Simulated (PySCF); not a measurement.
## How methods differ on the fine-structure interval of Ra⁵¹⁺

Ra⁵¹⁺ [Kr] 4d1 [4d3/2^1, M_J = 3/2] → Ra⁵¹⁺ [Kr] 4d1 [4d5/2^1, M_J = 5/2], as a difference of total energies. All numbers are calculated (PySCF 2.14, the two-component X2C-1e Hamiltonian, in an uncontracted even-tempered set (16 s from 7.7 bohr⁻², ratio 2.8; 14 p from 10 bohr⁻², ratio 2.8; 9 d from 10 bohr⁻², ratio 2.8; 3 f from 36 bohr⁻², ratio 3)). Correlated levels: [Ar] 3d10 frozen; the 94 highest virtual spinors dropped. "Screened" scales the spin-orbit matrix elements by Boettger's factors to mimic the two-electron term; Breit and QED terms are absent.

```tsv
method	fine-structure interval (cm⁻¹)
GHF (screened spin-orbit)	403080
GMP2 (screened spin-orbit)	404120
GHF (bare spin-orbit)	455480
```
